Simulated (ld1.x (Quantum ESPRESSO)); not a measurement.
Pseudopotential generation for rhenium: RRKJ, PBE, scalar-relativistic.

Input for ld1.x (Quantum ESPRESSO) 7.5:

```
&input
   title='Re', zed=75., rel=1, dft='PBE', iswitch=3,
   config='[Xe] 4f14 5d6 6s1 6p0',
   nld=4, rlderiv=1.85, eminld=-8.0, emaxld=5.0, deld=0.04
 /
 &inputp
   pseudotype=2, tm=.false., rho0=0.001, lloc=1,
   nlcc=.true., rcore=0.55,
   file_pseudopw='Re.UPF', file_wfcaegen='ae.wfc', file_wfcncgen='nc.wfc', file_beta='beta', file_chi='chi'
 /
4
5S  1  0   2.00   0.00  1.20  1.20  0.0
5D  3  2   6.00   0.00  1.70  1.70  0.0
4F  4  3  14.00   0.00  0.70  0.70  0.0
5P  2  1   6.00   0.00  1.25  1.25  0.0
 &test
   configts(1)='4f14 5s2 5p6 5d6 6s1 6p0'
 /
```

Command:

```bash
ld1.x < Re.in > Re.out
```

Output (shortened: banner, matrices, multipoles, cross overlaps and the repeated all-electron block are left out):

```
Program LD1 v.7.5
     --------------------------- All-electron run ----------------------------

     Re
     scalar relativistic calculation

     atomic number is 75.00
     dft =PBE   lsd =0 sic =0 latt =0  beta=0.20 tr2=1.0E-14
     Exchange-correlation= PBE
                           (   1   4   3   4   0   0   0)
     mesh =1275 r(mesh) = 100.23444 a.u. xmin = -7.00 dx = 0.01250
     1 Ry =  13.60569312 eV, c = 137.03599908

     n l     nl                  e(Ry)          e(Ha)          e(eV)
     1 0     1S 1( 2.00)     -5267.3201     -2633.6600    -71665.5402
     2 0     2S 1( 2.00)      -913.1039      -456.5520    -12423.4117
     2 1     2P 1( 6.00)      -796.7343      -398.3671    -10840.1218
     3 0     3S 1( 2.00)      -211.2763      -105.6382     -2874.5609
     3 1     3P 1( 6.00)      -176.9689       -88.4844     -2407.7839
     4 0     4S 1( 2.00)       -43.9629       -21.9815      -598.1458
     4 1     4P 1( 6.00)       -32.7121       -16.3560      -445.0706
     3 2     3D 1(10.00)      -138.1081       -69.0540     -1879.0562
     5 0     5S 1( 2.00)        -6.1073        -3.0537       -83.0941
     5 1     5P 1( 6.00)        -3.3075        -1.6538       -45.0013
     4 2     4D 1(10.00)       -18.6037        -9.3019      -253.1165
     4 3     4F 1(14.00)        -2.9470        -1.4735       -40.0965
     5 2     5D 1( 6.00)        -0.2943        -0.1472        -4.0042
     6 0     6S 1( 1.00)        -0.3894        -0.1947        -5.2976
     6 1     6P 1( 0.00)        -0.0783        -0.0391        -1.0649

     final scf error:  7.1E-15 reached in  30 iterations

     Etot =  -33384.394530 Ry,  -16692.197265 Ha, -454217.827071 eV

     Ekin =   36900.213410 Ry,   18450.106705 Ha,  502052.979830 eV
     Encl =  -82659.505593 Ry,  -41329.752797 Ha,-1124639.866797 eV
     Eh   =   13035.866905 Ry,    6517.933453 Ha,  177362.004705 eV
     Exc  =    -660.969252 Ry,    -330.484626 Ha,   -8992.944809 eV

     normalization and overlap integrals

     s(1S/1S) =  1.000000  <r> =   0.0180  <r2> =    0.0004  r(max) =   0.0112
     s(2S/2S) =  1.000000  <r> =   0.0762  <r2> =    0.0069  r(max) =   0.0644
     s(2P/2P) =  1.000000  <r> =   0.0683  <r2> =    0.0057  r(max) =   0.0527
     s(3S/3S) =  1.000000  <r> =   0.1974  <r2> =    0.0446  r(max) =   0.1818
     s(3P/3P) =  1.000000  <r> =   0.1979  <r2> =    0.0454  r(max) =   0.1795
     s(4S/4S) =  1.000000  <r> =   0.4405  <r2> =    0.2190  r(max) =   0.4148
     s(4P/4P) =  1.000000  <r> =   0.4686  <r2> =    0.2497  r(max) =   0.4306
     s(3D/3D) =  1.000000  <r> =   0.1792  <r2> =    0.0376  r(max) =   0.1470
     s(5S/5S) =  1.000000  <r> =   1.0373  <r2> =    1.2093  r(max) =   0.9347
     s(5P/5P) =  1.000000  <r> =   1.2132  <r2> =    1.6704  r(max) =   1.0592
     s(4D/4D) =  1.000000  <r> =   0.5000  <r2> =    0.2895  r(max) =   0.4415
     s(4F/4F) =  1.000000  <r> =   0.5809  <r2> =    0.4202  r(max) =   0.4148
     s(5D/5D) =  1.000000  <r> =   2.0285  <r2> =    5.1024  r(max) =   1.4478
     s(6S/6S) =  1.000000  <r> =   3.1737  <r2> =   11.5790  r(max) =   2.6052
     s(6P/6P) =  1.000000  <r> =   5.1085  <r2> =   31.0650  r(max) =   3.8382

     ------------------------ End of All-electron run ------------------------

     --------------------- Generating NC pseudopotential ---------------------

      Generating local pot.: lloc=1, matching radius rcloc =   1.2500

      Computing core charge for nlcc:

       r > 0.55 : true rho core
       r < 0.55 : rho core = a sin(br)/r    a= 110.48  b=   4.55

      Integrated core pseudo-charge :  20.61

      Wfc   5S  rcut= 1.200  Estimated cut-off energy=       34.66 Ry
      Using 4 Bessel functions for this wfc, rho(0) = 0.001
      This function has    0 nodes for 0 < r <    1.200

      Wfc   5D  rcut= 1.703  Estimated cut-off energy=       79.79 Ry
      This function has    0 nodes for 0 < r <    1.703

      Wfc   4F  rcut= 0.692  Estimated cut-off energy=      616.98 Ry
      This function has    0 nodes for 0 < r <    0.692

     ------------------- End of pseudopotential generation -------------------

     Computing logarithmic derivative in   1.84740

       Warning: n=4, l=3 expected 0 nodes, found 1
       Setting wfc to zero for this iteration
       (This warning will only be printed once per wavefunction)

     Computing logarithmic derivative in   1.84740
     Computing the partial wave expansion
     R is outside the sphere for l=    0 j= 0.00
       no projector for channel:   1
     R is outside the sphere for l=    2 j= 0.00
     R is outside the sphere for l=    3 j= 0.00

     ---------------------- Testing the pseudopotential ----------------------

     Re
     scalar relativistic calculation

     atomic number is 75.00   valence charge is 29.00
     dft =PBE   lsd =0 sic =0 latt =0  beta=0.20 tr2=1.0E-14
     mesh =1275 r(mesh) = 100.23444 xmin = -7.00 dx = 0.01250

     n l     nl             e AE (Ry)        e PS (Ry)    De AE-PS (Ry)
     4 3     4F   1(14.00)       -2.94704       -2.94704        0.00000
     1 0     5S   1( 2.00)       -6.10730       -6.10732        0.00002
     2 1     5P   1( 6.00)       -3.30754       -3.30759        0.00005
     3 2     5D   1( 6.00)       -0.29430       -0.29430        0.00000
     2 0     6S   1( 1.00)       -0.38937       -0.40563        0.01626  !
     3 1     6P   1( 0.00)       -0.07827       -0.07912        0.00085

     eps = 1.3E-15  iter = 17

     Etot =  -33384.394530 Ry,  -16692.197265 Ha, -454217.827071 eV
     Etotps =  -886.115783 Ry,    -443.057891 Ha,  -12056.219408 eV

     Ekin =     960.175077 Ry,     480.087539 Ha,   13063.847445 eV
     Encl =   -1539.770694 Ry,    -769.885347 Ha,  -20949.647543 eV
     Ehrt =     745.845516 Ry,     372.922758 Ha,   10147.745208 eV
     Ecxc =    -162.153708 Ry,     -81.076854 Ha,   -2206.213594 eV
     (Ecc =     -75.689209 Ry,     -37.844604 Ha,   -1029.804146 eV)
     Epseu=    -890.211973 Ry,    -445.105987 Ha,  -12111.950925 eV

     ---------------------- End of pseudopotential test ----------------------
```

A Bessel basis up to 400 Ry misses an occupied level by 0.02 Ry, so cutoffs and ghosts were not judged. ld1.x takes every shell without a wave as core, so the model core holds the 6s electrons as well and exchange and correlation see them twice. This cancels in the reference configuration, but the file is broken for other ones, and its errors say nothing about a proper core correction.

Generation and configuration tests took about 1.8 s on one core of a shared server CPU.

Transferability test of the new file with ld1.x, input:

```
&input
   title='Re', zed=75., rel=1, dft='PBE', iswitch=2,
   config='[Xe] 4f14 5d6 6s1 6p0'
 /
 &test
   file_pseudo='Re.UPF', nconf=8,
   configts(1)='4f14 5s2 5p6 5d6 6s1 6p0',
   configts(2)='4f14 5s2 5p6 5d5 6s2 6p0',
   configts(3)='4f14 5s2 5p6 5d5 6s1 6p0',
   configts(4)='4f14 5s2 5p6 5d5 6s0 6p0',
   configts(5)='4f14 5s2 5p6 5d5 6s1 6p1',
   configts(6)='4f14 5s2 5p6 5d3 6s0 6p0',
   configts(7)='4f14 5s2 5p6 5d4 6s0 6p0',
   configts(8)='4f14 5s2 5p6 5d4 6s2 6p1'
 /
```

```bash
ld1.x < Re.test.in > Re.test.out
```

Pseudopotential blocks of its output, shortened (energy terms left out; the distinct warnings before each block abridged to one line each):

```
     Warning: n=4, l=3 expected 0 nodes, found 1
     ---------------------- Testing the pseudopotential ----------------------

     n l     nl             e AE (Ry)        e PS (Ry)    De AE-PS (Ry)
     4 3     4F   1(14.00)       -2.94704       -2.94704        0.00000
     1 0     5S   1( 2.00)       -6.10730       -6.10732        0.00002
     2 1     5P   1( 6.00)       -3.30754       -3.30759        0.00005
     3 2     5D   1( 6.00)       -0.29430       -0.29430        0.00000
     2 0     6S   1( 1.00)       -0.38937       -0.40563        0.01626  !
     3 1     6P   1( 0.00)       -0.07827       -0.07912        0.00085

     eps = 8.8E-15  iter = 23

     Etot =  -33384.394530 Ry,  -16692.197265 Ha, -454217.827071 eV
     Etotps =  -886.115785 Ry,    -443.057892 Ha,  -12056.219436 eV

     ---------------------- End of pseudopotential test ----------------------

          ---------------------- Testing the pseudopotential ----------------------

     n l     nl             e AE (Ry)        e PS (Ry)    De AE-PS (Ry)
     4 3     4F   1(14.00)       -3.10962       -3.08533       -0.02430  !
     1 0     5S   1( 2.00)       -6.26583       -6.25312       -0.01270  !
     2 1     5P   1( 6.00)       -3.45518       -3.44414       -0.01104  !
     3 2     5D   1( 5.00)       -0.39444       -0.38676       -0.00768  !
     2 0     6S   1( 2.00)       -0.43681       -0.44954        0.01273  !
     3 1     6P   1( 0.00)       -0.09693       -0.09470       -0.00223

     eps = 6.6E-15  iter = 22

     Etot =  -33384.463864 Ry,  -16692.231932 Ha, -454218.770407 eV
     Etotps =  -886.203644 Ry,    -443.101822 Ha,  -12057.414830 eV
     dEtot_ae =      -0.069334 Ry
     dEtot_ps =      -0.087860 Ry,   Delta E=       0.018526 Ry

     ---------------------- End of pseudopotential test ----------------------

          ---------------------- Testing the pseudopotential ----------------------

     n l     nl             e AE (Ry)        e PS (Ry)    De AE-PS (Ry)
     4 3     4F   1(14.00)       -3.68004       -3.67871       -0.00133
     1 0     5S   1( 2.00)       -6.83714       -6.84028        0.00314
     2 1     5P   1( 6.00)       -4.02850       -4.03207        0.00357
     3 2     5D   1( 5.00)       -0.95120       -0.95616        0.00496
     2 0     6S   1( 1.00)       -0.93218       -0.96205        0.02986  !
     3 1     6P   1( 0.00)       -0.51217       -0.52242        0.01025  !

     eps = 5.2E-15  iter = 33

     Etot =  -33383.784153 Ry,  -16691.892077 Ha, -454209.522475 eV
     Etotps =  -885.502754 Ry,    -442.751377 Ha,  -12047.878725 eV
     dEtot_ae =       0.610377 Ry
     dEtot_ps =       0.613031 Ry,   Delta E=      -0.002654 Ry

     ---------------------- End of pseudopotential test ----------------------

          ---------------------- Testing the pseudopotential ----------------------

     n l     nl             e AE (Ry)        e PS (Ry)    De AE-PS (Ry)
     4 3     4F   1(14.00)       -4.33074       -4.35776        0.02702  !
     1 0     5S   1( 2.00)       -7.48724       -7.50887        0.02163  !
     2 1     5P   1( 6.00)       -4.67867       -4.69913        0.02046  !
     3 2     5D   1( 5.00)       -1.57405       -1.59377        0.01972  !
     2 0     6S   1( 0.00)       -1.47497       -1.52516        0.05019  !
     3 1     6P   1( 0.00)       -0.98431       -1.01144        0.02713  !

     eps = 1.8E-15  iter = 22

     Etot =  -33382.584513 Ry,  -16691.292256 Ha, -454193.200530 eV
     Etotps =  -884.262814 Ry,    -442.131407 Ha,  -12031.008487 eV
     dEtot_ae =       1.810017 Ry
     dEtot_ps =       1.852971 Ry,   Delta E=      -0.042953 Ry

     ---------------------- End of pseudopotential test ----------------------

          ---------------------- Testing the pseudopotential ----------------------

     n l     nl             e AE (Ry)        e PS (Ry)    De AE-PS (Ry)
     4 3     4F   1(14.00)       -3.23386       -3.22358       -0.01028  !
     1 0     5S   1( 2.00)       -6.39077       -6.38582       -0.00495
     2 1     5P   1( 6.00)       -3.58067       -3.57645       -0.00422
     3 2     5D   1( 5.00)       -0.50755       -0.50480       -0.00275
     2 0     6S   1( 1.00)       -0.51972       -0.53749        0.01777  !
     3 1     6P   1( 1.00)       -0.15586       -0.15381       -0.00205

     eps = 9.1E-15  iter = 26

     Etot =  -33384.112136 Ry,  -16692.056068 Ha, -454213.984901 eV
     Etotps =  -885.834222 Ry,    -442.917111 Ha,  -12052.388583 eV
     dEtot_ae =       0.282394 Ry
     dEtot_ps =       0.281562 Ry,   Delta E=       0.000832 Ry

     ---------------------- End of pseudopotential test ----------------------

          ---------------------- Testing the pseudopotential ----------------------

     n l     nl             e AE (Ry)        e PS (Ry)    De AE-PS (Ry)
     4 3     4F   1(14.00)       -6.40051       -6.41237        0.01186  !
     1 0     5S   1( 2.00)       -9.51990       -9.54188        0.02198  !
     2 1     5P   1( 6.00)       -6.66354       -6.68598        0.02244  !
     3 2     5D   1( 3.00)       -3.36947       -3.39400        0.02453  !
     2 0     6S   1( 0.00)       -2.90976       -2.99339        0.08363  !
     3 1     6P   1( 0.00)       -2.23755       -2.28320        0.04565  !

     eps = 6.9E-15  iter = 28

     Etot =  -33377.697909 Ry,  -16688.848954 Ha, -454126.714899 eV
     Etotps =  -879.330073 Ry,    -439.665036 Ha,  -11963.895121 eV
     dEtot_ae =       6.696621 Ry
     dEtot_ps =       6.785712 Ry,   Delta E=      -0.089091 Ry

     ---------------------- End of pseudopotential test ----------------------

          ---------------------- Testing the pseudopotential ----------------------

     n l     nl             e AE (Ry)        e PS (Ry)    De AE-PS (Ry)
     4 3     4F   1(14.00)       -5.31167       -5.33352        0.02184  !
     1 0     5S   1( 2.00)       -8.45446       -8.47703        0.02257  !
     2 1     5P   1( 6.00)       -5.62551       -5.64757        0.02206  !
     3 2     5D   1( 4.00)       -2.42984       -2.45266        0.02282  !
     2 0     6S   1( 0.00)       -2.16150       -2.22751        0.06601  !
     3 1     6P   1( 0.00)       -1.57807       -1.61454        0.03647  !

     eps = 2.7E-15  iter = 18

     Etot =  -33380.590613 Ry,  -16690.295306 Ha, -454166.072145 eV
     Etotps =  -882.247186 Ry,    -441.123593 Ha,  -12003.584468 eV
     dEtot_ae =       3.803917 Ry
     dEtot_ps =       3.868599 Ry,   Delta E=      -0.064682 Ry

     ---------------------- End of pseudopotential test ----------------------

          ---------------------- Testing the pseudopotential ----------------------

     n l     nl             e AE (Ry)        e PS (Ry)    De AE-PS (Ry)
     4 3     4F   1(14.00)       -3.42570       -3.38590       -0.03980  !
     1 0     5S   1( 2.00)       -6.57524       -6.55585       -0.01940  !
     2 1     5P   1( 6.00)       -3.75076       -3.73427       -0.01649  !
     3 2     5D   1( 4.00)       -0.62406       -0.61325       -0.01081  !
     2 0     6S   1( 2.00)       -0.57100       -0.58602        0.01502  !
     3 1     6P   1( 1.00)       -0.17627       -0.17126       -0.00502  !

     eps = 4.2E-15  iter = 22

     Etot =  -33384.092157 Ry,  -16692.046078 Ha, -454213.713076 eV
     Etotps =  -885.837571 Ry,    -442.918785 Ha,  -12052.434145 eV
     dEtot_ae =       0.302373 Ry
     dEtot_ps =       0.278214 Ry,   Delta E=       0.024159 Ry

     ---------------------- End of pseudopotential test ----------------------
```
